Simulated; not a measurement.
Q: Successive ionisation energies (eV) of one element, from differences of total energies of ions in their ground configurations, starting at charge 0: 8.321, 17.486, 25.954, 34.886, 59.498, 72.053, 110.00, 128.51, 147.59, 167.18, 187.27, 213.45. Method: scalar-relativistic Kohn-Sham, BLYP, spin-polarised, spherical densities, point nucleus; open shells are filled with parallel spins first (spin-orbit coupling, left out, can overturn this in heavy ions); computed with a radial shooting solver on a logarithmic mesh with Libxc functionals. Which element is it?

A: Polonium (Z = 84). The first species listed is Po in [Hg] 6p4, the last Po11+ in [Xe] 4f14 5d5.

Cost: 13 timed runs behind this took 0.28 to 2.8 s of wall time each (median 0.29 s), on one thread (processor not recorded).
